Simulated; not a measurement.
`C[S][Zn][NH2]` + H₂ → `[NH2][ZnH]` + CH₃SH  (hydrogenolysis of a Zn–S bond)

Program: an electronic-structure code. Geometries: PBE0-D4/def2-TZVP. ΔE: electronic, gas phase. CCSD(T)/CBS adds triple-zeta CCSD(T) − MP2 to the extrapolated MP2 energy (def2 sets, frozen cores). This one scheme is used for every species. DFT in def2-TZVPP. B3LYP here is the variant with VWN-RPA as its local correlation; programs differ in this. HSE06 is defined as in plane-wave codes. Scalar relativity is left out up to krypton. One conformer a species, not always the lowest.

**Question.** Is it downhill or uphill in electronic energy at CCSD(T)/CBS, and by how much? (Estimate.)

**Answer.** Computed: Uphill: ΔE = +15.8 kcal/mol.

**Question.** What do these levels give: PBE-D4, revPBE-D4, r2SCAN-D4, B3LYP-D4, r2SCAN0-D4, HSE06-D4, CAM-B3LYP-D4, MP2/def2-SVP, HF/def2-TZVPP, SCS-MP2/def2-QZVPP, MP2/CBS(def2), CCSD/CBS(def2)? (Estimate.)

**Answer.** The program gave: PBE-D4 14.6, revPBE-D4 15.0, r2SCAN-D4 15.0, B3LYP-D4 13.8, r2SCAN0-D4 14.6, HSE06-D4 14.3, CAM-B3LYP-D4 12.3, MP2/def2-SVP 13.8, HF/def2-TZVPP 10.8, SCS-MP2/def2-QZVPP 15.3, MP2/CBS(def2) 18.0, CCSD/CBS(def2) 14.8 kcal/mol.

Largest T1 diagnostic among the species: 0.016.

The D4 term adds +1.7 kcal/mol with B3LYP and +0.9 kcal/mol with PBE0; it sums over pairs of atoms, weighted by their polarisabilities, and B3LYP, whose exchange is more repulsive, gets the larger term. Leaving LDA and LC-ωPBE aside and taking each functional with its dispersion term where it has one, the values, not all of them listed here, spread over 3.4 kcal/mol, from B97M-V to r2SCAN-D4.

Wall times of runs on species here (2 to 9 atoms): CCSD(T)/def2-SVP single point (2 runs), 0.1 to 0.2 s each; PBE-D4/def2-TZVPP single point (4 runs), 0.1 to 2.4 s each; LC-wPBE/def2-TZVPP single point (3 runs), 0.4 to 2.5 s each; PBE0-D4/def2-TZVP vibrational analysis (4 runs), 0.15 s to 2 min each. They ran on 2 to 4 threads of Arm Neoverse V1 or Intel Xeon 6975P-C (where recorded). Some hosts were shared, and the program was a development build.
